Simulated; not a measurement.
```yaml
crystal:
  periodic: [false, false, false]
  atoms:
    - {symbol: Co, position_ang: [-0.248714, 0.476944, -1.042438]}
    - {symbol: C, position_ang: [-1.173306, 0.149611, 0.970292]}
    - {symbol: C, position_ang: [0.000558, 0.001268, 1.050408]}
    - {symbol: C, position_ang: [0.631295, -1.350882, 1.210522]}
    - {symbol: C, position_ang: [0.851983, 0.991214, 0.743409]}
    - {symbol: H, position_ang: [-1.850215, 1.093930, 1.057636]}
    - {symbol: H, position_ang: [-1.933631, -0.994733, 0.884140]}
    - {symbol: H, position_ang: [0.895193, -1.407325, 2.558511]}
    - {symbol: H, position_ang: [0.382044, -2.221053, 0.922846]}
    - {symbol: H, position_ang: [1.698710, -1.380899, 1.110055]}
    - {symbol: H, position_ang: [0.338522, 2.264379, 1.135841]}
    - {symbol: H, position_ang: [1.790207, 1.044773, 0.801748]}
    - {symbol: C, position_ang: [1.332926, 0.335019, -1.550724]}
    - {symbol: O, position_ang: [2.150212, 0.205075, -2.291086]}
    - {symbol: C, position_ang: [-1.120168, 1.855626, -1.420827]}
    - {symbol: O, position_ang: [-1.765614, 2.775684, -1.931866]}
    - {symbol: C, position_ang: [-0.916965, -0.935552, -1.562261]}
    - {symbol: O, position_ang: [-1.667875, -1.952089, -2.356652]}
basis:
  gaussian: {orbitals: 6-31G}
hamiltonian: {xc: {name: B2PLYP}}
accuracy: high
scf: {omitted_lower_state_checks: [starts]}
relax: {f_tol: 0.0001, max_steps: 1}
```

```sh
$ dft run in.yaml --threads 2 --pin off --events-out ev --progress --plain --max-ram 32768MiB --backend cpu
```

Shortened log:

```
Functional definition: B2PLYP
3514 factors; integrals over basis functions are off by at most 2.8e-9 eV
mean field evaluation 1: about -51066.0528 eV, gradient 8.9e1 eV
mean field evaluation 2: about -51066.6141 eV, gradient 8.9e1 eV
mean field evaluation 4: about -51054.3331 eV, gradient 1.3e2 eV
mean field evaluation 8: about -51080.4823 eV, gradient 1.7e0 eV
mean field evaluation 16: about -51080.5191 eV, gradient 3.2e-2 eV
mean field evaluation 32: about -51080.5192 eV, gradient 2.8e-5 eV
mean field -51080.51915884 eV, -1877.1744554680 hartree, gradient 1.3e-8 eV, S^2 0.000000; 0 other end points of the search recorded, 0 dependent functions left out; unrestricted orbitals would lower it
15 core orbitals not correlated: weight in the atoms' cores, before any rotation towards them, 1.000 or more for the frozen orbitals, at most 0.000 for the correlated occupied ones
reference -51080.51919533 eV, -1877.1744568088 hartree; 35, 35 occupied and 83, 83 virtual orbitals, 3514 factors
second order -69.65098721 eV of doubles, -0.00000000 eV of singles
relax step   1: F+E_penalty+E_count = -51099.32492539 eV  Δ(F+E_penalty+E_count) = +0.000e0 eV  max|allowed force component| = 2.235e1 eV/Å  Δτ_max = 0.0000 Å  (74 SCF iters, accepted)
Error: geometry relaxation did not converge after 1 steps: max|allowed force component| = 2.23e1 eV/Å (threshold 1.0e-4). Raise `relax.max_steps` over both its present limit and 1, loosen `relax.f_tol`, or start from a geometry closer to equilibrium. Where this run's directory can be resumed (`checkpoint.write`), a resume goes on for up to `relax.max_steps` more
```

(1) What is wrong with this run?

## Answers

(1) The relaxation is allowed too few steps for its threshold. The SCF steps converged, but the relaxation ran out of steps.

The calculation behind this (18 atoms in its input) lasted 90 s of wall time on 2 threads of AMD EPYC 7R13. The host was shared, so the time is rough. The program was a development build.
